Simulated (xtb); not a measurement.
The xtb input:
```
$ xtb mol.xyz --gfn 2 --chrg 1 --opt vtight --json

# file mol.xyz
4

Se    -0.10932511     0.18762896     0.62275063
F     -1.16888450    -0.83529740    -0.08133944
F      0.02853492     1.24700662    -0.71161499
F      1.30180208    -0.62598289     0.21946738
```

What does this run give for the total energy at the end of the optimisation, HOMO-LUMO gap?


```json
{
 "total_energy_at_the_end_of_the_optimisation": "-16.8275 Eh",
 "HOMO-LUMO gap": "6.21 eV"
}
```
